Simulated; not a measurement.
Saddle point of CH7GaN2, closed shell (CH₇GaN₂ ([CH3][Ga]([NH2])[NH2]) → CH₄GaN ([CH3][Ga][NH]) + NH₃ (still joined by a long Ga–N bond); bonds formed: N2–H4; bonds broken: N3–H4; bonds weakened to dative contacts: Ga1–N2), PBE0-D4/def2-TZVP structure:

```json
{"atom": "Ga1", "x (Å)": "-0.4090", "y (Å)": "0.0880", "z (Å)": "-0.1776"}
{"atom": "N2", "x (Å)": "1.4974", "y (Å)": "-0.5647", "z (Å)": "-0.4988"}
{"atom": "N3", "x (Å)": "-0.4319", "y (Å)": "-0.2695", "z (Å)": "-1.9051"}
{"atom": "H4", "x (Å)": "0.8679", "y (Å)": "-0.5976", "z (Å)": "-1.5702"}
{"atom": "C5", "x (Å)": "-1.0260", "y (Å)": "0.6480", "z (Å)": "1.5786"}
{"atom": "H6", "x (Å)": "2.2778", "y (Å)": "0.0784", "z (Å)": "-0.4654"}
{"atom": "H7", "x (Å)": "1.8060", "y (Å)": "-1.4594", "z (Å)": "-0.1409"}
{"atom": "H8", "x (Å)": "-1.1653", "y (Å)": "-0.1898", "z (Å)": "-2.5932"}
{"atom": "H9", "x (Å)": "-2.0692", "y (Å)": "0.9630", "z (Å)": "1.5459"}
{"atom": "H10", "x (Å)": "-0.4183", "y (Å)": "1.4800", "z (Å)": "1.9391"}
{"atom": "H11", "x (Å)": "-0.9294", "y (Å)": "-0.1763", "z (Å)": "2.2877"}
```

Energies are electronic, without zero-point energy. Barriers and step energies count from the start structure reached by relaxing down the imaginary mode; all methods use the PBE0-D4 structures, on which another method's saddle can fall below an end. Computed with an electronic-structure code (basis: def2-TZVPP, with def2-QZVPP for the basis limit); correlated methods freeze the cores. Filled d shells of the heavier atoms are correlated. The def2 sets are not built for correlating such inner shells, so the correlated values are less sure here. B3LYP uses VWN-RPA correlation. Extrapolation: Hartree–Fock as exp(−7.88 √X), correlation as X^−2.97.

```csv
method,barrier (kcal/mol),step energy (kcal/mol)
SPW92,38.88,37.13
PBE-D4,?,36.19
BLYP-D4,44.70,35.83
r2SCAN-D4,47.11,39.84
B97M-V,?,39.56
PBE0-D4,48.67,41.99
B3LYP-D4,49.60,40.79
r2SCAN0-D4,51.40,44.08
BHLYP-D4,56.54,46.99
CAM-B3LYP-D4,52.28,44.42
wB97X-V,?,45.19
wB97M-V,51.68,43.31
B2PLYP,49.62,40.28
PBE-QIDH,51.34,43.78
RPA on PBE,48.98,38.88
HF,67.64,54.40
MP2,48.78,40.01
CCSD,54.06,44.17
CCSD(T),50.56,41.08
```

**Question.** Fill in the withheld barriers. (An estimate is asked for; the value comes from the calculation.)

**Answer.** Computed: PBE-D4 42.50; wB97X-V 53.12; B97M-V 49.82 kcal/mol. Each is the energy of the saddle less that of the start structure, by the same method.

For comparison, the barrier by CCSD(T) at an estimated basis limit (MP2 extrapolated from triple and quadruple zeta, plus CCSD(T) − MP2 in triple zeta) is 51.15 kcal/mol.

No T1 diagnostic of these runs exceeds 0.018.

Labels in which every atom is bracketed show which atoms are joined, not bond orders.

For scale, one of the runs: CCSD(T)/def2-TZVPP, 239 basis functions, launched by `dft run in.yaml --threads 4 --pin off --events-out ev --progress --plain --max-ram 9574MiB`. The run took 2.2 min on 4 CPU threads of an Arm Neoverse V2 (shared host), with 4.7 GiB of host memory at its peak.
